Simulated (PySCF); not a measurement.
## propylene oxide: adiabatic energies of losing or gaining an electron at several levels

Structure: `C[C@@H]1CO1` (C3H6O).

All levels share the PBE0-D3(BJ)/def2-SVP structures and the PBE0-D3(BJ)/def2-SVP thermal terms; only the single-point energies (PySCF) change. Values are adiabatic energies of losing or gaining an electron (0 K, eV).

| level | ionisation energy to the radical cation |
| --- | --- |
| B97-2/def2-TZVPD | 9.75 |
| ωB97X-D3(BJ)/ma-def2-TZVP | 9.97 |

The spread: 0.22 eV, from 9.75 to 9.97.

---

**How the method moves the adiabatic energies of losing or gaining an electron of dimethylphenylphosphine**

Structure: `CP(C)c1ccccc1` (C8H11P).

All levels share the PBE0-D3(BJ)/def2-SVP structures and the GFN2-xTB thermal terms; only the single-point energies (PySCF) change. Values are adiabatic energies of losing or gaining an electron (0 K, eV).

Measured (NIST Chemistry WebBook): adiabatic ionisation energy 7.70 eV.

```tsv
level	ionisation energy to the radical cation
ωB97X-D3(BJ)/aug-pcseg-1 (grid 2, damp 0.5)	7.46
ωB97X-D3(BJ)/ma-def2-SVP	7.48
```

The spread: 0.02 eV, from 7.46 to 7.48.

Known limits: ma-def2-SVP is a small basis, whose errors can reach tens of kJ/mol.

---

**How the method moves the adiabatic energies of losing or gaining an electron of chloroform**

Structure: `ClC(Cl)Cl` (CHCl3).

All levels share the PBE0-D3(BJ)/def2-SVP structures and the PBE0-D3(BJ)/def2-SVP thermal terms; only the single-point energies (PySCF) change. Values are adiabatic energies of losing or gaining an electron (0 K, eV).

Measured (NIST Chemistry WebBook): adiabatic ionisation energy 11.37 eV.

```tsv
level	ionisation energy to the radical cation
TPSSh-D3(BJ)/cc-pVTZ (grid 3)	10.87
ωB97X-D3(BJ)/ma-def2-TZVP	11.49
```

At TPSSh-D3(BJ)/cc-pVTZ (grid 3) a relaxed species lies above the same state at the other structure, so the structures fit that level poorly.

The spread: 0.62 eV, from 10.87 to 11.49.

Caveats: spin-orbit coupling is left out of the energies, which matters for open shells on the heavier atoms.

Timing: 6 timed runs behind this (inputs of 5 to 20 atoms) took 58 s to 9.1 min of wall time each (median 4.5 min), on one thread of various Arm Neoverse and Intel Xeon processors. The hosts were shared with other jobs, which can slow a run.
